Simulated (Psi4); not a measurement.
C4H15HfN2OSi, doublet, at a GFN2-xTB geometry (such geometries of metal compounds can be far from the true shape) (the multiplicity is a formal guess) (core potentials on Hf); HF/def2-SV(P) run with Psi4.

The Psi4 input:
```
memory 2 GB

molecule mol {
0 2
  Hf    0.112161   -0.242554   -0.011055
  N     0.155853   -1.445016    1.552432
  C    -1.153078   -1.282285    2.169449
  C     1.197143   -1.069838    2.491900
  H    -1.240799   -1.915704    3.063095
  H    -1.335112   -0.230002    2.486644
  H    -1.930851   -1.581372    1.457711
  H     1.091142   -0.025229    2.839167
  H     1.163711   -1.721885    3.375440
  H     2.173670   -1.182542    2.017201
  N     1.304088    1.313070    0.189431
  C     0.451976    2.334472    0.780581
  C     1.744922    1.735599   -1.131281
  H     1.026843    3.248941    0.981330
  H    -0.391523    2.607717    0.115638
  H     0.054434    1.963466    1.737297
  H     0.898614    1.987410   -1.796755
  H     2.379141    2.630279   -1.048758
  H     2.342731    0.938331   -1.587899
  O    -1.517051    0.194713   -0.899360
  Si   -1.523648    0.000078   -2.483724
  H    -1.563495    1.308898   -3.153004
  H    -2.679961   -0.806599   -2.873714
  H    -0.262001   -0.700709   -2.907353
}

set basis def2-sv(p)
set reference uhf
set e_convergence 1e-10

energy('scf')
print_variables()
```

What does Psi4 print? Leave out banner, timings and long lists.


```
   => Loading Basis Set <=

    Name: DEF2-SV(P)
    Role: ORBITAL
    Keyword: BASIS

    !!!  WARNING: ECP capability is in beta. Please check occupations closely.  !!!

         ---------------------------------------------------------
                                   SCF
               by Justin Turney, Rob Parrish, Andy Simmonett
                          and Daniel G. A. Smith
                              UHF Reference
         ---------------------------------------------------------

  ==> Geometry <==

    Molecular point group: c1
    Full point group: C1

    Geometry (in Angstrom), charge = 0, multiplicity = 2:

       Center              X                  Y                   Z               Mass
    ------------   -----------------  -----------------  -----------------  -----------------
         HF           0.104650353431    -0.194336913004     0.004813904192   179.946557000000
         N            0.148342353431    -1.396798913004     1.568300904192    14.003074004430
         C           -1.160588646569    -1.234067913004     2.185317904192    12.000000000000
         C            1.189632353431    -1.021620913004     2.507768904192    12.000000000000
         H           -1.248309646569    -1.867486913004     3.078963904192     1.007825032230
         H           -1.342622646569    -0.181784913004     2.502512904192     1.007825032230
         H           -1.938361646569    -1.533154913004     1.473579904192     1.007825032230
         H            1.083631353431     0.022988086996     2.855035904192     1.007825032230
         H            1.156200353431    -1.673667913004     3.391308904192     1.007825032230
         H            2.166159353431    -1.134324913004     2.033069904192     1.007825032230
         N            1.296577353431     1.361287086996     0.205299904192    14.003074004430
         C            0.444465353431     2.382689086996     0.796449904192    12.000000000000
         C            1.737411353431     1.783816086996    -1.115412095808    12.000000000000
         H            1.019332353431     3.297158086996     0.997198904192     1.007825032230
         H           -0.399033646569     2.655934086996     0.131506904192     1.007825032230
         H            0.046923353431     2.011683086996     1.753165904192     1.007825032230
         H            0.891103353431     2.035627086996    -1.780886095808     1.007825032230
         H            2.371630353431     2.678496086996    -1.032889095808     1.007825032230
         H            2.335220353431     0.986548086996    -1.572030095808     1.007825032230
         O           -1.524561646569     0.242930086996    -0.883491095808    15.994914619570
         SI          -1.531158646569     0.048295086996    -2.467855095808    27.976926534650
         H           -1.571005646569     1.357115086996    -3.137135095808     1.007825032230
         H           -2.687471646569    -0.758381913004    -2.857845095808     1.007825032230
         H           -0.269511646569    -0.652491913004    -2.891484095808     1.007825032230

  Running in c1 symmetry.

  Rotational constants: A =      0.04190  B =      0.02730  C =      0.01978 [cm^-1]
  Rotational constants: A =   1256.26176  B =    818.45279  C =    592.86802 [MHz]
  Nuclear repulsion =  630.545082983250609

  Charge       = 0
  Multiplicity = 2
  Electrons    = 87
  Nalpha       = 44
  Nbeta        = 43

  ==> Algorithm <==

  SCF Algorithm Type is DF.
  DIIS enabled.
  MOM disabled.
  Fractional occupation disabled.
  Guess Type is SAD.
  Energy threshold   = 1.00e-10
  Density threshold  = 1.00e-06
  Integral threshold = 1.00e-12

  ==> Primary Basis <==

  Basis Set: DEF2-SV(P)
    Blend: DEF2-SV(P)
    Number of shells: 91
    Number of basis functions: 171
    Number of Cartesian functions: 181
    Spherical Harmonics?: true
    Max angular momentum: 2

  Core potential: DEF2-SV(P)
    Number of shells: 4
    Number of ECP primitives: 10
    Number of ECP core electrons: 60
    Max angular momentum: 3

   => Loading Basis Set <=

    Name: (DEF2-SV(P) AUX)
    Role: JKFIT
    Keyword: DF_BASIS_SCF

  ==> Integral Setup <==

  SCF_SUBTYPE=INCORE selected. In-core MEM_DF algorithm will be used.
  Using in-core AOs.

  ==> MemDFJK: Density-Fitted J/K Matrices <==

    J tasked:                   Yes
    K tasked:                   Yes
    wK tasked:                   No
    Algorithm:                 Core
    Schwarz Cutoff:           1E-12
    Mask sparsity (%):       5.4991
    Fitting Condition:        1E-10

   => Auxiliary Basis Set <=

  Basis Set: (DEF2-SV(P) AUX)
    Blend: DEF2-UNIVERSAL-JKFIT
    Number of shells: 348
    Number of basis functions: 1156
    Number of Cartesian functions: 1431
    Spherical Harmonics?: true
    Max angular momentum: 6

  Minimum eigenvalue in the overlap matrix is 4.8949280778E-03.
  Reciprocal condition number of the overlap matrix is 7.1452025124E-04.
    Using symmetric orthogonalization.

  ==> Pre-Iterations <==

  SCF Guess: Superposition of Atomic Densities via on-the-fly atomic UHF (no occupation information).

   -------------------------
    Irrep   Nso     Nmo
   -------------------------
     A        171     171
   -------------------------
    Total     171     171
   -------------------------

  ==> Iterations <==

                           Total Energy        Delta E     RMS |[F,P]|

   @DF-UHF iter SAD:  -679.29644296823858   -6.79296e+02   0.00000e+00
   @DF-UHF iter   1:  -679.56412472220222   -2.67682e-01   4.88051e-03 DIIS/ADIIS
   @DF-UHF iter   2:  -679.83427708349893   -2.70152e-01   3.36552e-03 DIIS/ADIIS
   @DF-UHF iter   3:  -679.97636937255811   -1.42092e-01   4.98943e-04 DIIS/ADIIS
   @DF-UHF iter   4:  -679.98522796090253   -8.85859e-03   1.60418e-04 DIIS/ADIIS
   @DF-UHF iter   5:  -679.98631235777646   -1.08440e-03   7.31784e-05 DIIS
   @DF-UHF iter   6:  -679.98666045797950   -3.48100e-04   3.69156e-05 DIIS
   @DF-UHF iter   7:  -679.98678276558076   -1.22308e-04   1.75685e-05 DIIS
   @DF-UHF iter   8:  -679.98681780445281   -3.50389e-05   7.69480e-06 DIIS
   @DF-UHF iter   9:  -679.98682588226654   -8.07781e-06   2.92759e-06 DIIS
   @DF-UHF iter  10:  -679.98682692974342   -1.04748e-06   1.31215e-06 DIIS
   @DF-UHF iter  11:  -679.98682714556946   -2.15826e-07   8.25017e-07 DIIS
   @DF-UHF iter  12:  -679.98682724429739   -9.87279e-08   5.69253e-07 DIIS
   @DF-UHF iter  13:  -679.98682732101929   -7.67219e-08   2.92749e-07 DIIS
   @DF-UHF iter  14:  -679.98682734028625   -1.92670e-08   1.37834e-07 DIIS
   @DF-UHF iter  15:  -679.98682734351496   -3.22871e-09   7.50371e-08 DIIS
   @DF-UHF iter  16:  -679.98682734425222   -7.37259e-10   4.44651e-08 DIIS
   @DF-UHF iter  17:  -679.98682734449972   -2.47496e-10   2.72021e-08 DIIS
   @DF-UHF iter  18:  -679.98682734462636   -1.26647e-10   1.75710e-08 DIIS
   @DF-UHF iter  19:  -679.98682734467832   -5.19549e-11   1.19292e-08 DIIS
  Energy and wave function converged.

  ==> Post-Iterations <==

   @Spin Contamination Metric:   3.518669452E-03
   @S^2 Expected:                7.500000000E-01
   @S^2 Observed:                7.535186695E-01
   @S   Expected:                5.000000000E-01
   @S   Observed:                5.000000000E-01

    Orbital Energies [Eh]
    ---------------------

    Alpha Occupied:

[...]
    Alpha Virtual:

[...]
     171A    707.438078

    Beta Occupied:

[...]
      43A     -0.356299

    Beta Virtual:

[...]
    Final Occupation by Irrep:
              A
    DOCC [    43 ]
    SOCC [     1 ]
    NA   [    44 ]
    NB   [    43 ]

  @DF-UHF Final Energy:  -679.98682734467832

   => Energetics <=

    Nuclear Repulsion Energy =            630.5450829832506088
    One-Electron Energy =               -2201.0626711720265121
    Two-Electron Energy =                 890.5307608440974718
    Total Energy =                       -679.9868273446783178

  UHF NO Occupations:
  HONO-2 :   42  A 1.9995729
  HONO-1 :   43  A 1.9991722
  HONO-0 :   44  A 1.0000000
  LUNO+0 :   45  A 0.0008278
  LUNO+1 :   46  A 0.0004271
  LUNO+2 :   47  A 0.0002411
  LUNO+3 :   48  A 0.0000926

Computation Completed

Properties will be evaluated at   0.000000,   0.000000,   0.000000 [a0]

Properties computed using the SCF density matrix

 Multipole Moments:

 ------------------------------------------------------------------------------------
     Multipole            Electronic (a.u.)      Nuclear  (a.u.)        Total (a.u.)
 ------------------------------------------------------------------------------------

 L = 1.  Multiply by 2.5417464519 to convert [e a0] to [Debye]
 Dipole X            :         14.0002829          -13.9519713            0.0483117
 Dipole Y            :        -35.0173927           35.4287754            0.4113827
 Dipole Z            :         -3.7862062            3.8623993            0.0761930
 Magnitude           :                                                    0.4211593

 ------------------------------------------------------------------------------------

  Variable Map:
  ----------------------------------------------------------------------------
[...]
  Array Variable Map:
  ----------------------------------------------------------------------------
[...]
[...]
```
